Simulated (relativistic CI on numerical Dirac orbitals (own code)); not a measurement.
Slater and spin-orbit integrals, At XXXIX

These numbers are calculated, not measured: Dirac-Coulomb-Breit CI, KLI orbitals optimised for each configuration, QED by a radiative potential, unscaled Slater integrals (own radial code, finite nucleus).

Slater integrals F^k, G^k are unscaled and averaged over j, outside the closed core [Ar] 3d10; ζ comes from projecting the Hamiltonian with its Breit term on Σ l·s of the shell.

- 4s2 4p6 4d10 4f: ζ(4f) = 21477 cm⁻¹; <r>(4f) = 0.3393, <r^2>(4f) = 0.1309 (bohr units).
- 4s2 4p6 4d9 4f2: ζ(4d) = 111140, F^2(4f,4f) = 312150, F^4(4f,4f) = 204460, F^6(4f,4f) = 149850, F^2(4d,4f) = 278250, F^4(4d,4f) = 180900, G^1(4d,4f) = 285090, G^3(4d,4f) = 196810, G^5(4d,4f) = 144670, ζ(4f) = 21302 cm⁻¹; <r>(4d) = 0.3622, <r^2>(4d) = 0.1502, <r>(4f) = 0.3397, <r^2>(4f) = 0.1313 (bohr units).
- 4s2 4p5 4d10 4f2: ζ(4p) = 932420, F^2(4f,4f) = 312100, F^4(4f,4f) = 204420, F^6(4f,4f) = 149830, F^2(4p,4f) = 283330, G^2(4p,4f) = 225610, G^4(4p,4f) = 165360, ζ(4f) = 21234 cm⁻¹; <r>(4p) = 0.3581, <r^2>(4p) = 0.1455, <r>(4f) = 0.3398, <r^2>(4f) = 0.1313 (bohr units).

Averages of the first 10 configurations, taken without configuration mixing, which lowers the lowest level and can move excited configurations by several eV; other configurations of the list can lie among them:

| Configuration | Parity | States | Average energy above the lowest level (eV) |
| --- | --- | --- | --- |
| 4s2 4p6 4d10 4f | odd | 14 | 6.1 |
| 4s2 4p6 4d9 4f2 | even | 910 | 285.9 |
| 4s2 4p6 4d10 5s | even | 2 | 315.9 |
| 4s2 4p5 4d10 4f2 | odd | 546 | 593.8 |
| 4s2 4p6 4d10 5p | odd | 6 | 421.9 |
| 4s 4p6 4d10 4f2 | even | 182 | 851.1 |
| 4s2 4p4 4d10 4f3 | odd | 5460 | 1182.3 |
| 4s2 4p6 4d10 5d | even | 10 | 549.5 |
| 4s2 4p6 4d9 4f 5s | odd | 280 | 592.4 |
| 4s2 4p6 4d8 4f2 5s | even | 8190 | 871.9 |

The run behind this took 2.6 s of wall time on one thread (processor not recorded).
